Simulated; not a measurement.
Spin states of [Al(OH)2]+ ([OH][Al+][OH]). Each multiplicity (1, 3) was relaxed separately from this start (or a copy with other small noise):

```xyz
5

Al     0.0531    -0.0694    -0.0346
O      1.2393     0.0250    -1.0737
H      1.8387     0.5273    -1.6158
O     -1.2273    -0.3888     1.0192
H     -1.9038    -0.0941     1.7049
```

Charge 1. Energies are electronic, without zero-point terms. Only these multiplicities were tried. The multiplicity alone is fixed; the spatial state is the one that the search reached.

Question: Which multiplicity is lowest with PBE/def2-TZVP (unrestricted), and by how much?

Answer: Singlet < triplet. The singlet lies lowest; the triplet follows 68.5 kcal/mol above it.

| state | ΔE (kcal/mol) | <S²> | point group | bonding | Hessian |
|---|---|---|---|---|---|
| singlet | 0.0 | 0.00 | C2 | same bonds, bent, 171° | minimum |
| triplet | 68.5 | 2.00 | Cs | same bonds, bent, 86° | minimum |

- singlet: distances Al1–O2 1.630 Å, Al1–O4 1.630 Å; angles at Al1 171°.
- triplet: distances Al1–O2 1.770 Å, Al1–O4 1.769 Å; angles at Al1 86°.
